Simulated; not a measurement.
Valence configurations of No2+ (all share [Rn]). Calculated with a radial shooting solver on a logarithmic mesh with Libxc functionals: Dirac Kohn-Sham, PBE, spin-unpolarised, spherical densities, finite nucleus; open shells are shared between the two j in proportion to 2j + 1; Fermi nuclear charge, rms radius 5.9 fm (estimated from 0.836 A^(1/3) + 0.57 fm). Energies are relative to 5f14; eigenvalues in eV.

valence           E (eV)  e(5f5/2)  e(5f7/2)  e(6d3/2)  e(6d5/2)  e(7p1/2)
5f14               0.000   -22.020   -19.677         -         -         -
5f13 6d1           9.354   -26.985   -24.532   -15.145   -14.170         -
5f13 7s1           6.794   -28.562   -26.105         -         -         -
5f13.5 6d0.5       4.265   -24.489   -22.091   -14.315   -13.421         -
5f13.5 7p0.5       5.786   -26.074   -23.673         -         -   -12.940
5f13.5 7s0.5       2.814   -25.221   -22.822         -         -         -
5f13 7p1          13.092   -30.244   -27.783         -         -   -14.055
5f12.5 7s0.5 7p1  18.642   -33.685   -31.167         -         -   -14.694
5f11 7s2 7p1      43.264   -44.560   -41.868         -         -   -16.548

NIST lists [Rn] 5f14 as the ground configuration; this level of theory agrees among the configurations tried. The energies are those of spherical spin-averaged densities, not of single terms.

Time and hardware: 9 timed runs behind this took 0.26 to 0.29 s of wall time each (median 0.27 s), on one thread (processor not recorded).
